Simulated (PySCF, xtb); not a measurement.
C3H2F2O, SMILES O1CC(=C1F)F.

GFN2-xTB (xtb) at its own geometry gives an orbital gap of 4.93 eV and a dipole moment of 2.45 D.

Coordinates come from a B3LYP-D3(BJ)/def2-SVP optimisation.

**Question.** What does M06-2X/def2-TZVP (PySCF) give? (The exact figures need the calculation; the answer reports its results.)

**Answer.** gap 10.01 eV (levels -8.11 and 1.89 eV), dipole 1.74 D.
